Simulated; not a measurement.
Reactions of `FC#CS`.

Calculated with an electronic-structure code (gas phase, PBE0-D4/def2-TZVP geometries, no zero-point term in ΔE). CBS: MP2 limit from def2 TZ/QZ plus the TZ coupled-cluster correction, frozen cores. This one scheme is used for every species, atoms too. Functionals use def2-TZVPP. No spin–orbit coupling; open shells (•) take unrestricted orbitals. Spin–orbit coupling would lower the free atoms: a little for C, F, S. def2 core potentials past Kr. For Se, Te outer-core shells are correlated without core-valence functions, so the limit isn't a true one: a few kJ/mol of doubt a bond, and 10 to 20 or more in all where bonds break to atoms. Scalar relativity is left out up to krypton. Each species was taken in one conformer, which may not be the lowest.

```
                          reaction  PBE-D4 (kJ/mol)  HF/CBS(def2) (kJ/mol)  B2PLYP (kJ/mol)  CCSD(T)/CBS(def2) (kJ/mol)
       `FC#CS` + H₂ → `C#CS` + H–F             -144                   -171             -162                        -174
                `FC#CS` → `FC=C=S`              -95                    -72              -89                         -85
`FC#CS` + H₂Se → `FC#C[SeH]` + H₂S                2                     -4               -2                          -4
     `FC#CS` → 2 C• + F• + H• + S•             2026                   1220             1887                        1896
   `FC#CS` + `BO` → `BOC#CS` + H–F              -29                    -30              -30                         -37
`FC#CS` + H₂Te → `FC#C[TeH]` + H₂S              -13                    -22              -20                         -27
```

Largest T1 diagnostic: 0.016, for `FC=C=S`.

Wall times of runs on species here (2 to 8 atoms): PBE0-D4/def2-TZVPP single point (12 runs), 0.05 to 4.5 s each; PBE-D4/def2-TZVPP single point (12 runs), 0.1 to 4 s each; CCSD(T)/def2-TZVPP single point (12 runs), 0.1 s to 1.8 min each; PBE0-D4/def2-TZVP relaxation (12 runs), 0.15 to 38 s each; PBE0-D4/def2-TZVP vibrational analysis (12 runs), 0.15 s to 2.6 min each. They ran on 2 threads of various AMD EPYC and Arm Neoverse processors (where recorded). Some hosts were shared, so the times are rough. The program was a development build.
